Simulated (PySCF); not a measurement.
Shieldings and the share of exact exchange

Molecule: `CNB(C)F`, C2H7BFN.

Atom-mapped SMILES (the numbers label the heavy atoms): `[CH3:1][NH:2][B:3]([CH3:4])[F:5]` (H(Xn): hydrogen on atom n).

GIAO shieldings (ppm, equivalent atoms averaged) in PySCF 2.14.0 with density-fitted response routines on the PBE0-D3(BJ)/def2-SVP geometry, basis pcSseg-2, gas phase, non-relativistic:

| functional | exact exchange (%) | σ(C1) | σ(N2) | σ(B3) | σ(F5) |
| --- | --- | --- | --- | --- | --- |
| BLYP | 0 | 142.7 | 159.3 | 59.1 | 270.7 |
| BP86 | 0 | 147.0 | 163.9 | 62.0 | 269.4 |
| PBE | 0 | 147.5 | 163.5 | 61.3 | 267.4 |
| PBE0 | 25 | 153.2 | 172.5 | 66.2 | 285.5 |
| mPW1PW91 | 25 | 152.4 | 172.1 | 66.1 | 286.5 |
| BHandHLYP | 50 | 154.1 | 176.9 | 69.1 | 303.2 |
| HF | 100 | 163.1 | 192.5 | 80.1 | 328.7 |

Q: Fit each shielding as a line in the percentage of exact exchange.

A: σ(C1) = 146.6 + 0.17 x (rms 1.9 ppm); σ(N2) = 163.0 + 0.30 x (rms 1.8 ppm); σ(B3) = 60.9 + 0.19 x (rms 1.0 ppm); σ(F5) = 270.1 + 0.60 x (rms 1.8 ppm). The functionals also differ in their semilocal parts, which the line can't hold; Hartree–Fock has no correlation at all.

Q: What does the line predict for B3LYP (20 %), and what does the run give?

A: σ(C1): 150.0 predicted, 147.8 computed; σ(N2): 169.0 predicted, 166.9 computed; σ(B3): 64.7 predicted, 63.1 computed; σ(F5): 282.1 predicted, 284.8 computed ppm.

Time and hardware: 8 timed runs behind this (inputs of 12 atoms) took 11 to 42 s of wall time each (median 33 s), on one thread of Arm Neoverse V1 or Intel Xeon 6975P-C. Of these: HF/pcSseg-2 NMR shielding, 11 s; PBE0/pcSseg-2 NMR shielding, 32 s; BLYP/pcSseg-2 NMR shielding, 38 s; PBE/pcSseg-2 NMR shielding, 42 s. The times give a sense of scale, and aren't a controlled comparison. The hosts were shared with other jobs.
